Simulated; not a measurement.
Reaction (ligand exchange at the Si–C bond): `F[SiH](F)/C=C\[SiH3]` + silanol → disiloxane + `C=C[SiH](F)F`

Program: an electronic-structure code. Geometries: PBE0-D4/def2-TZVP. ΔE: electronic, gas phase. CCSD(T)/CBS is the MP2 limit (def2-TZVPP, def2-QZVPP) plus CCSD(T) − MP2 in def2-TZVPP, frozen cores. Functionals use def2-TZVPP. B3LYP here is the variant with VWN-RPA as its local correlation; programs differ in this. Each species was taken in one conformer, which may not be the lowest.

| level | ΔE (kcal/mol) | difference from CCSD(T)/CBS |
| --- | --- | --- |
| PBE-D4 | -23.0 | 4.5 |
| r2SCAN-D4 | -26.5 | 1.0 |
| PBE0-D4 | -24.9 | 2.6 |
| B3LYP-D4 | -27.4 | 0.1 |
| ωB97X-V | -27.3 | 0.2 |
| ωB97M-V | -27.0 | 0.5 |
| B2PLYP | -28.7 | -1.2 |
| PBE | -23.8 | 3.7 |
| r2SCAN | -26.8 | 0.7 |
| PBE0 | -25.6 | 1.9 |
| B3LYP | -28.6 | -1.1 |
| HF/def2-TZVPP | -34.2 | -6.7 |
| MP2/def2-TZVPP | -27.8 | -0.3 |
| SCS-MP2/def2-TZVPP | -29.0 | -1.5 |
| CCSD/def2-TZVPP | -28.5 | -1.0 |
| CCSD(T)/def2-TZVPP | -27.5 | 0.0 |
| HF/def2-QZVPP | -34.7 | -7.2 |
| MP2/def2-QZVPP | -28.0 | -0.5 |
| SCS-MP2/def2-QZVPP | -29.2 | -1.7 |
| HF/CBS(def2) | -34.8 | -7.3 |
| MP2/CBS(def2) | -27.8 | -0.3 |
| CCSD/CBS(def2) | -28.5 | -1.0 |
| CCSD(T)/CBS | -27.5 | 0 |

Largest T1 diagnostic among the species: 0.012.

The D4 term adds +1.2 kcal/mol with B3LYP and +0.7 kcal/mol with PBE0; it sums over pairs of atoms, weighted by their polarisabilities, and B3LYP, whose exchange is more repulsive, gets the larger term. From PBE to PBE0 (25 % exact exchange), in def2-TZVPP and without D4, ΔE moves by −1.8 kcal/mol.

CCSD(T)/CBS has its own doubt, a few kJ/mol and more with outer-core shells, so smaller differences from it don't rank the levels.

Wall-clock times of runs on species here (6 to 12 atoms): PBE0-D4/def2-TZVPP single point (4 runs), 1 to 4.4 s each on 2 to 4 threads, plus one NVIDIA H100 GPU for one of the runs; PBE0-D4/def2-TZVP vibrational analysis (3 runs), 22 s to 3.5 min each on 2 to 4 threads. They ran on AMD EPYC 7R13 or Arm Neoverse V2 (where recorded). Some hosts and some GPUs were shared, so the times are rough. The program was a development build.
